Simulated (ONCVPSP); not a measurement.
Building the ONCV potential for niobium (PBEsol, fully relativistic).

ONCVPSP 4.0.1 was run on this input:

```
# ATOM AND REFERENCE CONFIGURATION
# atsym  z   nc   nv     iexc    psfile
  Nb 41.00    7    3  -116133      upf
#
#   n    l    f
    1    0    2.00
    2    0    2.00
    2    1    6.00
    3    0    2.00
    3    1    6.00
    3    2   10.00
    4    0    2.00
    4    1    6.00
    4    2    4.00
    5    0    1.00
#
# PSEUDOPOTENTIAL AND OPTIMIZATION
# lmax
    2
#
#   l,   rc,      ep,       ncon, nbas, qcut
    0    2.95    0.00    4    7    1.90
    1    1.50    0.00    3    6    8.30
    2    1.80    0.00    4    8    5.60
#
# LOCAL POTENTIAL
# lloc, lpopt,  rc(5),   dvloc0
    4    5    1.20    0.00
#
# VANDERBILT-KLEINMAN-BYLANDER PROJECTORs
# l, nproj, debl
    0    2    3.90
    1    2    1.60
    2    3    1.20
#
# MODEL CORE CHARGE
# icmod, fcfact, rcfact
    3    2.50    1.75
#
# LOG DERIVATIVE ANALYSIS
# epsh1, epsh2, depsh
   -3.00    5.00    0.02
#
# OUTPUT GRID
# rlmax, drl
    6.00    0.01
#
# TEST CONFIGURATIONS
# ncnf
    4
# nvcnf
#   n    l    f
    3
    4    1    6.00
    4    2    4.00
    5    0    0.00
#
    3
    4    1    6.00
    4    2    3.00
    5    0    0.00
#
    3
    4    1    6.00
    4    2    2.00
    5    0    0.00
#
    3
    4    1    6.00
    4    2    3.00
    5    0    1.00
#
```

Command:

```bash
oncvpspr.x < Nb.dat > Nb.out
```

Output (shortened: citation, most of the input echo, consistency checks and plot data are left out):

```
ONCVPSP  (Optimized Norm-Conservinng Vanderbilt PSeudopotential)
relativistic version 4.0.1

#   n    l    f        energy (Ha)
    1    0    2.00    -6.9044024D+02
    2    0    2.00    -9.6562702D+01
    2    1    6.00    -8.5116661D+01    -8.8633000D+01
    3    0    2.00    -1.6102228D+01
    3    1    6.00    -1.2547523D+01    -1.3117331D+01
    3    2   10.00    -7.1660570D+00    -7.2721720D+00
    4    0    2.00    -2.1433618D+00
    4    1    6.00    -1.2425053D+00    -1.3199700D+00
    4    2    4.00    -1.1008067D-01    -1.1577597D-01
    5    0    1.00    -1.4748956D-01

Reference configufation results
  iterations    25
  all-electron total energy (Ha)   -3.81799540D+03

Begin loop to  construct optimized pseudo wave functions
and semi-local pseudopoentials for all angular momenta

   Wellstate for l =  0  n =  9 kap= -1
     eigenvalue =   3.7525
     asymptotic potential =   4.2525
     half-point radius =  5.4517

Calculating optimized projector #   1

 for l=   0

    Fraction of norm inside rc  0.320617
    Optimizing pswf for qcut=   1.89 a_B^-1,  ecut=   1.79 Ha
    Residual kinetic energy error=  3.45D-03 Ha

    Energy error per electron        Cutoff
         Ha          eV             Ha
         0.01000     0.27211        1.27
         0.00100     0.02721        3.74
         0.00010     0.00272       11.20
         0.00001     0.00027       13.73

Calculating optimized projector #   2

 for l=   0

    Fraction of norm inside rc  0.144715
    Optimizing pswf for qcut=   1.89 a_B^-1,  ecut=   1.79 Ha
    Residual kinetic energy error=  9.30D-01 Ha

    Energy error per electron        Cutoff
         Ha          eV             Ha
         0.01000     0.27211       13.62
         0.00100     0.02721       18.71
         0.00010     0.00272       21.57
         0.00001     0.00027       28.15

   Wellstate for l =  1  n =  5 kap= -2
     eigenvalue =   0.3575
     asymptotic potential =   0.8575
     half-point radius =  3.5307

Calculating optimized projector #   1

 for l=   1

    Fraction of norm inside rc  0.698496
    Optimizing pswf for qcut=   8.31 a_B^-1,  ecut=  34.52 Ha
    Residual kinetic energy error=  3.80D-06 Ha

    Energy error per electron        Cutoff
         Ha          eV             Ha
         0.01000     0.27211       15.03
         0.00100     0.02721       23.22
         0.00010     0.00272       28.39
         0.00001     0.00027       32.55

Calculating optimized projector #   2

 for l=   1

    Fraction of norm inside rc  0.093497
    Optimizing pswf for qcut=   8.31 a_B^-1,  ecut=  34.52 Ha
    Residual kinetic energy error=  2.16D-06 Ha

    Energy error per electron        Cutoff
         Ha          eV             Ha
         0.01000     0.27211        7.70
         0.00100     0.02721       21.32
         0.00010     0.00272       27.48
         0.00001     0.00027       31.89

   Wellstate for l =  1  n =  5 kap=  1
     eigenvalue =   0.2800

Calculating optimized projector #   1

 for l=   1

    Fraction of norm inside rc  0.722771
    Optimizing pswf for qcut=   8.31 a_B^-1,  ecut=  34.52 Ha
    Residual kinetic energy error=  3.98D-06 Ha

    Energy error per electron        Cutoff
         Ha          eV             Ha
         0.01000     0.27211       13.13
         0.00100     0.02721       23.05
         0.00010     0.00272       28.35
         0.00001     0.00027       32.61

Calculating optimized projector #   2

 for l=   1

    Fraction of norm inside rc  0.090848
    Optimizing pswf for qcut=   8.31 a_B^-1,  ecut=  34.52 Ha
    Residual kinetic energy error=  2.39D-06 Ha

    Energy error per electron        Cutoff
         Ha          eV             Ha
         0.01000     0.27211        7.87
         0.00100     0.02721       21.10
         0.00010     0.00272       27.48
         0.00001     0.00027       32.00

   Wellstate for l =  2  n =  5 kap= -3
     eigenvalue =   1.0899
     asymptotic potential =   1.5899
     half-point radius =  3.3378

   Wellstate for l =  2  n =  6 kap= -3
     eigenvalue =   2.2899
     asymptotic potential =   2.7899
     half-point radius =  3.7411

Calculating optimized projector #   1

 for l=   2

    Fraction of norm inside rc  0.429361
    Optimizing pswf for qcut=   5.60 a_B^-1,  ecut=  15.66 Ha
    Residual kinetic energy error=  6.40D-04 Ha

    Energy error per electron        Cutoff
         Ha          eV             Ha
         0.01000     0.27211       11.21
         0.00100     0.02721       14.92
         0.00010     0.00272       41.93
         0.00001     0.00027       71.57

Calculating optimized projector #   2

 for l=   2

    Fraction of norm inside rc  0.212689
    Optimizing pswf for qcut=   5.60 a_B^-1,  ecut=  15.66 Ha
    Residual kinetic energy error=  1.64D-03 Ha

    Energy error per electron        Cutoff
         Ha          eV             Ha
         0.01000     0.27211       12.82
         0.00100     0.02721       16.40
         0.00010     0.00272       28.07
         0.00001     0.00027       53.46

Calculating optimized projector #   3

 for l=   2

    Fraction of norm inside rc  0.113384
    Optimizing pswf for qcut=   5.60 a_B^-1,  ecut=  15.66 Ha
    Residual kinetic energy error=  3.44D-03 Ha

    Energy error per electron        Cutoff
         Ha          eV             Ha
         0.01000     0.27211       13.75
         0.00100     0.02721       17.50
         0.00010     0.00272       27.65
         0.00001     0.00027       52.12

   Wellstate for l =  2  n =  5 kap=  2
     eigenvalue =   1.0842

   Wellstate for l =  2  n =  6 kap=  2
     eigenvalue =   2.2844

Calculating optimized projector #   1

 for l=   2

    Fraction of norm inside rc  0.440428
    Optimizing pswf for qcut=   5.60 a_B^-1,  ecut=  15.66 Ha
    Residual kinetic energy error=  7.05D-04 Ha

    Energy error per electron        Cutoff
         Ha          eV             Ha
         0.01000     0.27211       11.35
         0.00100     0.02721       15.07
         0.00010     0.00272       43.79
         0.00001     0.00027       71.97

Calculating optimized projector #   2

 for l=   2

    Fraction of norm inside rc  0.211764
    Optimizing pswf for qcut=   5.60 a_B^-1,  ecut=  15.66 Ha
    Residual kinetic energy error=  1.76D-03 Ha

    Energy error per electron        Cutoff
         Ha          eV             Ha
         0.01000     0.27211       12.91
         0.00100     0.02721       16.52
         0.00010     0.00272       28.41
         0.00001     0.00027       56.30

Calculating optimized projector #   3

 for l=   2

    Fraction of norm inside rc  0.113618
    Optimizing pswf for qcut=   5.60 a_B^-1,  ecut=  15.66 Ha
    Residual kinetic energy error=  3.68D-03 Ha

    Energy error per electron        Cutoff
         Ha          eV             Ha
         0.01000     0.27211       13.86
         0.00100     0.02721       17.62
         0.00010     0.00272       28.26
         0.00001     0.00027       54.90

Construct Vanderbilt / Kleinmman-Bylander projectors

B matrix Hermiticity error, ll=  0  kap= -1
   1   2   -7.0731D-05

  Orthonormal projector coefficients  9.7555E+00  1.1808E+00

B matrix Hermiticity error, ll=  1  kap= -2
   1   2    1.7559D-04

  Orthonormal projector coefficients  7.8263E+00  1.1037E+00

B matrix Hermiticity error, ll=  1  kap=  1
   1   2    1.8588D-04

  Orthonormal projector coefficients  7.6483E+00  1.1222E+00

B matrix Hermiticity error, ll=  2  kap= -3
   1   2    1.0527D-04
   1   3   -1.6761D-04
   2   3    8.6539D-05

  Orthonormal projector coefficients  7.3168E+01 -3.2511E+01  2.5076E+00

B matrix Hermiticity error, ll=  2  kap=  2
   1   2    1.0681D-04
   1   3   -1.7004D-04
   2   3    8.6801D-05

  Orthonormal projector coefficients -4.6957E+01 -1.0833E+01  2.6766E+00

 Orthonormal scalar projector coefficients, l =  1
  7.7652E+00  1.1113E+00  3.5762E-04  1.4540E-05

 Orthonormal spin-orbit projector coefficients, l =  1
  2.1806E-01 -1.2347E-01  1.2262E-02 -5.4366E-04

 Orthonormal scalar projector coefficients, l =  2
  3.2536E+01 -3.1109E+01  2.4429E+00 -1.4489E-02 -3.1108E-03  1.1347E-04

 Orthonormal spin-orbit projector coefficients, l =  2
  4.2676E+01 -3.4278E+00  5.4753E-02  1.6384E-02 -1.0905E-02  2.6182E-03

Model core correction analysis
  based on d2Exc/dn_idn_j

d2excae - all-electron derivatives

   -2.106843D-02   -1.157072D-02   -1.988133D-03
   -1.157076D-02   -1.324207D-02   -1.013251D-02
   -1.988035D-03   -1.012973D-02   -2.255612D-02

d2excps - pseudofunction derivatives with no core correction

   -3.643457D-02   -1.858945D-02   -2.581614D-03
   -1.858992D-02   -1.931781D-02   -1.348728D-02
   -2.581318D-03   -1.348116D-02   -2.833133D-02

rms 2nd derivative error    6.896924E-03

rmatch, rhocmatch    0.8799    6.7609

Teter function model core charge with specified parameters

d2excps - pseudofunction derivatives with core correction

   -2.708598D-02   -1.545555D-02   -2.446053D-03
   -1.545555D-02   -1.810079D-02   -1.344493D-02
   -2.445742D-03   -1.343879D-02   -2.833387D-02

rms 2nd derivative error    4.023890E-03

Pseudoatom total energy  -38.166071

Diagnostic tests using Vanderbilt-Kleinman-Bylander pseudopotentials
  relativistic with J = L +/- 1/2 projectors

   l  kap   rcore       rmatch      e in        delta e    norm test   slope test

   0  -1   2.9634676   3.0534449  -0.1474896  -0.0000002   1.0000076   0.9999366
   0  -1   2.9634676   3.0534449   3.7525104   0.0000149   1.0001642   1.0001642

   1  -2   1.5073995   1.5531674  -1.2425053  -0.0000048   1.0001075   1.0001453
   1   1   1.5073995   1.5531674  -1.3199700   0.0000068   1.0001158   1.0001285
   1  -2   1.5073995   1.5531674   0.3574947   0.0000038   1.0002859   1.0002859
   1   1   1.5073995   1.5531674   0.3401813   0.0000040   1.0002931   1.0002931

   2  -3   1.8037144   1.8584791  -0.1100807   0.0000041   1.0000561   1.0001489
   2   2   1.8037144   1.8584791  -0.1157760   0.0000234   1.0000783   1.0001927
   2  -3   1.8037144   1.8584791   1.0899193   0.0000020   1.0002077   1.0002077
   2   2   1.8037144   1.8584791   1.0844344   0.0000367   1.0001905   1.0001905
   2  -3   1.8037144   1.8584791   2.2899193  -0.0000578   1.0003232   1.0003232
   2   2   1.8037144   1.8584791   2.2856477   0.0000172   1.0003083   1.0003083

Diagnostic tests using Vanderbilt-Kleinman-Bylander pseudopotentials
  relativistic with scalar and spin-orbit non-local projectors

   l  kap   rcore       rmatch      e in        delta e    norm test   slope test

   0  -1   2.9634676   3.0534449  -0.1474896  -0.0000002   1.0000076   0.9999366
   0  -1   2.9634676   3.0534449   3.7525104   0.0000149   1.0001642   1.0001642

   1  -2   1.5073995   1.5531674  -1.2425053  -0.0000856   1.0001031   1.0000617
   1   1   1.5073995   1.5531674  -1.3199700  -0.0000736   1.0001111   1.0000538
   1  -2   1.5073995   1.5531674   0.3574947  -0.0000476   1.0002645   1.0002645
   1   1   1.5073995   1.5531674   0.3401813  -0.0000383   1.0002720   1.0002720

   2  -3   1.8037144   1.8584791  -0.1100807  -0.0000335   1.0004929   1.0002078
   2   2   1.8037144   1.8584791  -0.1157760   0.0056180   1.0041488   1.0597572
   2  -3   1.8037144   1.8584791   1.0899193  -0.0046003   1.0028603   1.0028603
   2   2   1.8037144   1.8584791   1.0844344   0.0205907   0.9970313   0.9970313
   2  -3   1.8037144   1.8584791   2.2899193  -0.0103735   1.0018553   1.0018553
   2   2   1.8037144   1.8584791   2.2856477   0.0234219   1.0012136   1.0012136

Ghost test for J = L + 1/2

 Testing for bound ghosts
   n   l    E NL Schr. Eq   E Basis Diag.   E Cutoff

       0                       -2.290977     21.23  WARNING - GHOST(-)
   1   0       -0.147490       -0.145399     21.23

   2   1       -1.242510       -1.242245     68.07

   3   2       -0.110077       -0.099089    136.00

 Testing for highly-localized positive-energy ghosts
       l    <radius>/rc     E Basis Diag.   E Cutoff

       0        0.487380        4.388883     21.23  WARNING - GHOST(+)

       2        0.421741       18.942034    136.00  WARNING - GHOST(+)

       2        0.634609       82.856745    136.00  WARNING - GHOST(+)

Ghost test for J = L - 1/2

 Testing for bound ghosts
   n   l    E NL Schr. Eq   E Basis Diag.   E Cutoff

       0                       -2.290977     21.23  WARNING - GHOST(-)
   1   0       -0.147490       -0.145399     21.23

   2   1       -1.319963       -1.319774     68.07

       2                      -14.009328    136.00  WARNING - GHOST(-)
   3   2       -0.115753       -0.105455    136.00

 Testing for highly-localized positive-energy ghosts
       l    <radius>/rc     E Basis Diag.   E Cutoff

       0        0.487380        4.388883     21.23  WARNING - GHOST(+)

       2        0.273059       28.425198    136.00  WARNING - GHOST(+)

Test configuration 0

   n   l kap    f        eae           eps        diff
   1   0  -1  2.0000 -690.44024384
   2   0  -1  2.0000  -96.56270162
   2   1  -2  4.0000  -85.11666125
   2   1   1  2.0000  -88.63300012
   3   0  -1  2.0000  -16.10222804
   3   1  -2  4.0000  -12.54752325
   3   1   1  2.0000  -13.11733103
   3   2  -3  6.0000   -7.16605705
   3   2   2  4.0000   -7.27217198
   4   0  -1  2.0000   -2.14336180
   4   1  -2  4.0000   -1.24250534   -1.24251016   -4.82E-06
   4   1   1  2.0000   -1.31997001   -1.31996318    6.83E-06
   4   2  -3  2.4000   -0.11008067   -0.11007653    4.14E-06
   4   2   2  1.6000   -0.11577597   -0.11575256    2.34E-05
   5   0  -1  1.0000   -0.14748956   -0.14748979   -2.36E-07

    Total energies and differences
      AE_ref= -3.81799540E+03  AE_tst= -3.81799540E+03  dif=  0.00E+00
      PS_ref= -3.81660713E+01  PS_tst= -3.81660713E+01  dif=  2.84E-14
      PSP excitation error= -2.84E-14

Test configuration 1

   n   l kap    f        eae           eps        diff
   1   0  -1  2.0000 -690.67599914
   2   0  -1  2.0000  -96.79444466
   2   1  -2  4.0000  -85.34865279
   2   1   1  2.0000  -88.86506825
   3   0  -1  2.0000  -16.33490930
   3   1  -2  4.0000  -12.78018732
   3   1   1  2.0000  -13.34998383
   3   2  -3  6.0000   -7.39841518
   3   2   2  4.0000   -7.50452262
   4   0  -1  2.0000   -2.37850428
   4   1  -2  4.0000   -1.47913360   -1.47682921    2.30E-03
   4   1   1  2.0000   -1.55631622   -1.55384433    2.47E-03
   4   2  -3  2.4000   -0.33951958   -0.33902598    4.94E-04
   4   2   2  1.6000   -0.34567931   -0.34513727    5.42E-04
   5   0  -1  0.0000   -0.34505067   -0.34505067    0.00E+00

    Total energies and differences
      AE_ref= -3.81799540E+03  AE_tst= -3.81775089E+03  dif=  2.45E-01
      PS_ref= -3.81660713E+01  PS_tst= -3.79211955E+01  dif=  2.45E-01
      PSP excitation error= -3.64E-04

Test configuration 2

   n   l kap    f        eae           eps        diff
   1   0  -1  2.0000 -691.09032958
   2   0  -1  2.0000  -97.21334960
   2   1  -2  4.0000  -85.76722086
   2   1   1  2.0000  -89.28354586
   3   0  -1  2.0000  -16.75170454
   3   1  -2  4.0000  -13.19695191
   3   1   1  2.0000  -13.76681154
   3   2  -3  6.0000   -7.81560960
   3   2   2  4.0000   -7.92174227
   4   0  -1  2.0000   -2.78552385
   4   1  -2  4.0000   -1.87906916   -1.87671169    2.36E-03
   4   1   1  2.0000   -1.95771729   -1.95519768    2.52E-03
   4   2  -3  1.8000   -0.69813699   -0.69707165    1.07E-03
   4   2   2  1.2000   -0.70552220   -0.70440900    1.11E-03
   5   0  -1  0.0000   -0.61782011   -0.61782011    0.00E+00

    Total energies and differences
      AE_ref= -3.81799540E+03  AE_tst= -3.81723538E+03  dif=  7.60E-01
      PS_ref= -3.81660713E+01  PS_tst= -3.74065157E+01  dif=  7.60E-01
      PSP excitation error=  4.61E-04

Test configuration 3

psatom_r: WARNING lschvkbb convergence error n,l,kap,iter=   3   2  -3

ea(ii),et,emin,emax -1.208812E-01 -1.329693E-01 -1.329693E-01 -1.329693E-01

psatom_r: WARNING lschvkbb convergence error n,l,kap,iter=   2   1  -2

ea(ii),et,emin,emax -1.269005E+00 -1.142104E+00 -1.142104E+00 -1.142104E+00

psatom_r: WARNING lschvkbb convergence error n,l,kap,iter=   3   2  -3

ea(ii),et,emin,emax -1.208812E-01 -1.087931E-01 -1.087931E-01 -1.087931E-01

psatom_r: WARNING lschvkbb convergence error n,l,kap,iter=   1   0  -1

ea(ii),et,emin,emax -1.651722E-01 -1.531481E-01 -1.531481E-01 -1.531481E-01
run_config_r: WARNING for fully non-local PS atom,
 WARNING no output for configuration 4

Test configuration 4

   n   l kap    f        eae           eps        diff
   1   0  -1  2.0000 -690.78928654
   2   0  -1  2.0000  -96.91625935
   2   1  -2  4.0000  -85.46989313
   2   1   1  2.0000  -88.98614129
   3   0  -1  2.0000  -16.45445608
   3   1  -2  4.0000  -12.89974792
   3   1   1  2.0000  -13.46958646
   3   2  -3  6.0000   -7.51865179
   3   2   2  4.0000   -7.62478089
   4   0  -1  2.0000   -2.48946916
   4   1  -2  4.0000   -1.58357072   -1.58476784   -1.20E-03
   4   1   1  2.0000   -1.66208017   -1.66331988   -1.24E-03
   4   2  -3  1.8000   -0.41708626   -0.41739553   -3.09E-04
   4   2   2  1.2000   -0.42394635   -0.42424588   -3.00E-04
   5   0  -1  1.0000   -0.38713031   -0.38636116    7.69E-04

    Total energies and differences
      AE_ref= -3.81799540E+03  AE_tst= -3.81773674E+03  dif=  2.59E-01
      PS_ref= -3.81660713E+01  PS_tst= -3.79073015E+01  dif=  2.59E-01
      PSP excitation error= -1.10E-04
```

Note: ghosts flagged at negative energy: s at -62.3 eV, d3/2 at -381.2 eV; GHOST(+) flagged for s at 119.4 eV, d5/2 at 515.4 eV. A true bound ghost makes a file unfit for plane-wave use.

The run took about 16 s on one core of a shared server CPU.
